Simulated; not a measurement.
Results of a calculation; reference values are marked as such.
Th56+, 34 electrons, occupied as [Ar] 3d10 4s2 4p4 (the NIST ground configuration). Level of theory: non-relativistic Kohn-Sham, PBE, spin-polarised, spherical densities, point nucleus; open shells are filled with parallel spins first (spin-orbit coupling, left out, can overturn this in heavy ions); relativity is left out, which matters for an element this heavy (a radial shooting solver on a logarithmic mesh with Libxc functionals).

Radial electron density D(r) = 4 pi r^2 rho(r):

r (bohr),D(r) (e/bohr),spin D(r)
0.001624,13.03,0.000115
0.001831,15.96,0.000229
0.002064,19.45,0.000419
0.002327,23.59,0.000732
0.002624,28.43,0.00124
0.002958,34.03,0.00204
0.003336,40.43,0.00331
0.003761,47.63,0.00530
0.00424,55.57,0.00837
0.004781,64.15,0.0131
0.005348,72.55,0.0197
0.006029,81.72,0.0301
0.006798,90.70,0.0457
0.007665,99.04,0.0684
0.008642,106.3,0.101
0.009744,111.8,0.148
0.01099,115.4,0.213
0.01239,116.8,0.302
0.01397,116.0,0.420
0.01575,113.7,0.571
0.01775,110.7,0.758
0.02002,108.3,0.977
0.02257,108.0,1.22
0.02525,110.7,1.44
0.02846,117.5,1.65
0.03209,127.9,1.77
0.03618,140.5,1.77
0.0408,152.5,1.59
0.046,160.7,1.23
0.05186,162.6,0.746
0.05848,157.5,0.270
0.06593,147.2,-0.00117
0.07434,136.0,0.138
0.08382,129.1,0.794
0.0945,129.5,1.86
0.1066,136.5,2.96
0.1192,144.1,3.54
0.1344,145.8,3.25
0.1515,135.3,2.04
0.1708,112.3,0.582
0.1926,83.49,-0.0120
0.2172,58.08,1.11
0.2448,42.25,3.85
0.2761,35.52,6.97
0.3113,32.44,8.82
0.3509,27.70,8.49
0.3957,20.00,6.39
0.4461,11.66,3.77
0.499,5.683,1.84
0.5626,2.047,0.665
0.6344,0.5545,0.181
0.7153,0.1097,0.0360
0.8064,0.01534,0.00506
0.9093,0.001458,0.000485

D(r) has 3 maxima, at r = 0.0126, 0.0506, 0.129 bohr, and minima at 0.0215, 0.0886 bohr, inside which lie 1.92, 11.39 electrons.

Time and hardware: the calculation behind this needed 0.12 s (wall time) on one thread (processor not recorded).
